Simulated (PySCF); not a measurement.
Ranking problems on computed properties.

Species are written as SMILES; each is one conformer at its optimised geometry, gas phase, non-relativistic unless stated. Electronic properties by PySCF.

The conformers computed, where there is a choice (atom-mapped SMILES and torsion angles):
- `[CH2:1]=[N:2][Si@@H:3]([F:4])[N:5]([SiH3:6])[SiH2:7][CH2:8][SiH3:9]`: C1–N2–Si3–F4 -8°, N2–Si3–N5–Si6 -98°, Si3–N5–Si7–C8 -67°, N5–Si7–C8–Si9 176°
- `[CH3:1][C:2](=[O:3])[CH2:4]/[CH:5]=[C:6](\[Cl:7])[SiH2:8][SiH3:9]`: C1–C2–C4–C5 166°, C2–C4–C5–C6 -106°, C5–C6–Si8–Si9 -110°
- `[CH2:1]=[C:2](/[CH:3]=[CH:4]\[O:5]/[CH:6]=[CH:7]/[F:8])[SiH2:9][CH3:10]`: C1–C2–C3–C4 173°, C3–C4–O5–C6 157°, C4–O5–C6–C7 -13°, C1–C2–Si9–C10 8°
- `[CH3:1][C:2]#[C:3][Si@@H:4]([F:5])[C@H:6]([CH3:7])[C:8]([CH3:9])=[O:10]`: C3–Si4–C6–C7 -178°, Si4–C6–C8–C9 -92°
- `[CH3:1][C:2]([CH3:3])=[C:4]([CH:5]=[O:6])[SiH2:7][SiH2:8][Cl:9]`: C2–C4–C5–O6 167°, C2–C4–Si7–Si8 -113°, C4–Si7–Si8–Cl9 25°
- `[CH3:1][C:2](=[O:3])[O:4][Si@@:5]([CH3:6])([NH2:7])[SiH3:8]`: C1–C2–O4–Si5 175°, C2–O4–Si5–C6 165°, H–N7–Si5–O4 57°, H–N7–Si5–O4 -167°
- `[F:1][C:2]([F:3])=[C:4]([F:5])[CH2:6][SiH2:7][C@H:8]([F:9])[Cl:10]`: C2–C4–C6–Si7 111°, C4–C6–Si7–C8 180°, C6–Si7–C8–F9 -60°
- `[CH2:1]=[CH:2][Si@:3]([OH:4])([CH:5]=[O:6])[SiH2:7][F:8]`: C1–C2–Si3–O4 -2°, C2–Si3–C5–O6 116°, C2–Si3–Si7–F8 61°, H–O4–Si3–C2 -88°

The conformers of `F[C@@H]1COC[Si@]12C=CCC2` aren't listed.

(1) Rank by HOMO energy, lowest first (PBE0/pcSseg-1 at GFN2-xTB geometries).
A. `C=C(/C=C\O/C=C/F)[SiH2]C`
B. `C=N[Si@@H](F)N([SiH3])[SiH2]C[SiH3]`
C. `Cl/C(=C\CC(C)=O)[SiH2][SiH3]`
D. `F[C@H]1[Si@@]2(COC1)CCC=C2`

(2) Rank by HOMO–LUMO gap, highest first (PBE0/pcSseg-1 at GFN2-xTB geometries).
A. `[SiH3]N([SiH2]C[SiH3])[Si@H](F)N=C`
B. `CC#C[Si@@H](F)[C@H](C)C(C)=O`
C. `CC(=O)O[Si@@](C)(N)[SiH3]`
D. `CC(C)=C(C=O)[SiH2][SiH2]Cl`
E. `F[C@@H]1COC[Si@]12C=CCC2`
F. `C=C(/C=C\O/C=C/F)[SiH2]C`

(3) Rank by dipole moment, highest first (PBE0/pcSseg-1 at GFN2-xTB geometries).
A. `CC(=O)C/C=C(\Cl)[SiH2][SiH3]`
B. `CC#C[Si@@H](F)[C@H](C)C(C)=O`
C. `C=C(/C=C\O/C=C/F)[SiH2]C`
D. `CC(C)=C(C=O)[SiH2][SiH2]Cl`
E. `CC(=O)O[Si@@](C)(N)[SiH3]`

(4) By how much do the two ends of that ranking differ?

(5) Rank by smallest rotational constant, highest first (GFN2-xTB).
A. `CC(=O)O[Si@@](C)(N)[SiH3]`
B. `C=C[Si@](O)(C=O)[SiH2]F`
C. `CC(C)=C(C=O)[SiH2][SiH2]Cl`
D. `[SiH3][SiH2]/C(=C/CC(C)=O)Cl`
E. `CC#C[Si@@H](F)[C@H](C)C(C)=O`
F. `C(F)(=C(C[SiH2][C@@H](Cl)F)F)F`

(6) By how much do the two ends of that ranking differ?

Results:

(1) B (-7.44 eV), C (-7.23 eV), D (-6.93 eV), A (-6.40 eV).

(2) C (7.08 eV), E (6.64 eV), B (6.39 eV), A (6.24 eV), D (5.54 eV), F (5.36 eV).

(3) D (4.39 D), B (3.78 D), A (2.24 D), E (1.93 D), C (1.62 D).

(4) By 2.77 D, between `CC(C)=C(C=O)[SiH2][SiH2]Cl` and `C=C(/C=C\O/C=C/F)[SiH2]C`.

(5) A (0.870 GHz), B (0.805 GHz), C (0.617 GHz), E (0.540 GHz), D (0.433 GHz), F (0.324 GHz).

(6) By 0.546 GHz, between `CC(=O)O[Si@@](C)(N)[SiH3]` and `FC(F)=C(F)C[SiH2][C@H](F)Cl`.

Time and hardware: 9 timed runs behind this (inputs of 15 to 22 atoms) took 48 s to 2.1 min of wall time each (median 71 s), on one thread of various Arm Neoverse and Intel Xeon processors. The hosts were shared, so the times are rough.
